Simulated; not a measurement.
Sn3+, configuration [Kr] 4d10 5s0.5 5d0.5 (fractional occupations, a model configuration).

Calculated with a radial shooting solver on a logarithmic mesh with Libxc functionals: Dirac Kohn-Sham, revPBE, spin-unpolarised, spherical densities, finite nucleus; open shells fill j = l - 1/2 first; Fermi nuclear charge, rms radius 4.6519 fm.

Energy parts (eV):
total: -168079.507
kinetic: 176974.896
electron-nucleus: -406516.105
Hartree: 65941.654
exchange-correlation: -4479.953

Orbitals (lengths in bohr, moments of r in powers of bohr; r(max) is where P^2 peaks):
orbital  occ.  eigenvalue (eV)      <r>      <r^4>   r(max)     <r^2>
1s1/2       2        -29026.52  0.02905  3.406e-06  0.01877  0.001143
2s1/2       2        -4407.557   0.1251  0.0005912   0.1062   0.01851
2p1/2       2        -4118.860   0.1058  0.0003812  0.08180   0.01376
2p3/2       4        -3888.234   0.1112  0.0004481  0.08632   0.01507
3s1/2       2        -876.1523   0.3390    0.02644   0.3077    0.1315
3p1/2       2        -758.9048   0.3298    0.02567   0.2941    0.1265
3p3/2       4        -716.7844   0.3410    0.02913   0.3044    0.1350
3d3/2       4        -509.7075   0.3125    0.02490   0.2494    0.1160
3d5/2       6        -501.0137   0.3160    0.02592   0.2523    0.1185
4s1/2       2        -165.3414   0.8184     0.8539   0.7461    0.7578
4p1/2       2        -126.3626   0.8647      1.125   0.7723    0.8538
4p3/2       4        -118.7969   0.8938      1.286   0.7968    0.9122
4d3/2       4         -57.5995    1.069      3.193   0.8802     1.345
4d5/2       6         -56.5327    1.082      3.350   0.8896     1.378
5s1/2     0.5         -37.0414    2.105      36.27    1.880     4.969
5p1/2       0         -28.3368    2.421      64.82    2.139     6.594
5p3/2       0         -27.4462    2.492      72.46    2.209     6.985
5d3/2     0.5         -16.3813    3.487      279.8    3.099     13.70
5d5/2       0         -16.2849    3.511      286.9    3.124     13.88
6s1/2       0         -15.7665    4.433      657.8    4.268     21.88

The highest occupied level is 5d3/2 at -16.381 eV. The configuration is held as typed, so some empty levels lie below it. The electron density at the nucleus is 1.912e+05 e/bohr^3. The density falls to 0.001 e/bohr^3 at r = 3.79 bohr.

The calculation behind this took 0.14 s of wall time on one thread (processor not recorded).
